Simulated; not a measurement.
Stepwise reaction of `N#[C][Ge]([F])([F])[C]#N` with hydrogen chloride, as a gas-phase model of exchange steps in deposition or etching. ΔE in kJ/mol; ΔG adds harmonic PBE0-D4 terms to CCSD(T)/CBS, at 1 bar.

Program: an electronic-structure code. Geometries: PBE0-D4/def2-TZVP. ΔE: electronic, gas phase. CCSD(T)/CBS adds triple-zeta CCSD(T) − MP2 to the extrapolated MP2 energy (def2 sets, frozen cores). This one scheme is used for every species. DFT in def2-TZVPP. B3LYP here is the variant with VWN-RPA as its local correlation; programs differ in this. For Ge outer-core shells are correlated without core-valence functions, which leaves a few kJ/mol of doubt a bond. Scalar relativity is left out up to krypton.

| step | reaction | PBE-D4 | B3LYP-D4 | ωB97M-V | CCSD(T)/CBS | ΔG(600 K) |
| --- | --- | --- | --- | --- | --- | --- |
| 1 | `N#[C][Ge]([F])([F])[C]#N` + HCl → `N#[C][Ge]([F])([F])[Cl]` + `C#N` | -72.7 | -74.1 | -74.2 | -70.9 | -67.4 |

(1) Give the row of step 2, `N#[C][Ge]([F])([F])[Cl]` + HCl → `[F][Ge]([F])([Cl])[Cl]` + `C#N`. (Estimate.)

(2) By hand: ΔE of the 2 steps together at CCSD(T)/CBS.

## Answers

(1) The program gave:
```csv
step,reaction,PBE-D4,B3LYP-D4,ωB97M-V,CCSD(T)/CBS,ΔG(600 K)
2,`N#[C][Ge]([F])([F])[Cl]` + HCl → `[F][Ge]([F])([Cl])[Cl]` + `C#N`,-69.1,-70.7,-70.5,-67.2,-56.8
```

(2) (-70.9) + (-67.2) = -138.1 kJ/mol, or -69.1 kJ/mol a step.

In ΔE the steps differ by no more than 3.7 kJ/mol. All are downhill at CCSD(T)/CBS. ΔG lies between -67.4 and -56.8 kJ/mol a step. PBE-D4 differs from CCSD(T)/CBS by -1.9 to -1.8 kJ/mol a step. Isolated molecules leave out the surface, adducts and barriers. Largest T1 diagnostic: 0.014.

Wall times of runs on species here (2 to 7 atoms): PBE-D4/def2-TZVPP single point (5 runs), 0.25 to 1.6 s each; B3LYP-D4/def2-TZVPP single point (5 runs), 0.25 to 4.3 s each; PBE0-D4/def2-TZVP relaxation (5 runs), 0.65 to 19 s each; PBE0-D4/def2-TZVP vibrational analysis (5 runs), 1.5 s to 1.7 min each. They ran on 2 to 4 threads of various Arm Neoverse and Intel Xeon processors (where recorded). Some hosts were shared, and the program was a development build.
